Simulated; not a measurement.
System: CH4GeN, charge 0, doublet. CH4GeN (SMILES [N]=[CH][GeH3], doublet).
B3LYP-D3(BJ)/def2-TZVP minimum from the program:
```xyz
7

N     -2.0967     0.0814     0.6430
C     -0.9770    -0.3604     0.8893
Ge     0.5769     0.0662    -0.3081
H     -0.7773    -1.0007     1.7647
H      1.1393    -1.2625    -0.8386
H      0.0761     0.9579    -1.4460
H      1.6416     0.7798     0.5407
```
Charge 0, spin multiplicity 2.

Total energies in cc-pVDZ, 17 correlated electrons, 16 frozen orbitals. Open shells are spin-unrestricted; no spin-orbit coupling. Cores are frozen in correlated methods (noble-gas shells, and filled d and f shells in the p block). No relativity. The UHF reference of CH4GeN ([N]=[CH][GeH3], doublet) is spin-contaminated (<S^2> up to 0.17 over the pure value in the sets run).

| method | program | energy (Eh) | minus CCSDT(Q) (mEh) |
|---|---|---|---|
| HF | unnamed code | -2169.93322 | 414.75 |
| MP2 | unnamed code | -2170.27822 | 69.75 |
| CCSD | unnamed code | -2170.33223 | 15.74 |
| CCSD(T) | unnamed code | -2170.34530 | 2.66 |
| CCSDT(Q) | unnamed code | -2170.34797 | 0.00 |

Rough core times of the program's runs on a shared machine: CCSD(T) under 20 s, CCSDT(Q) 10 min.
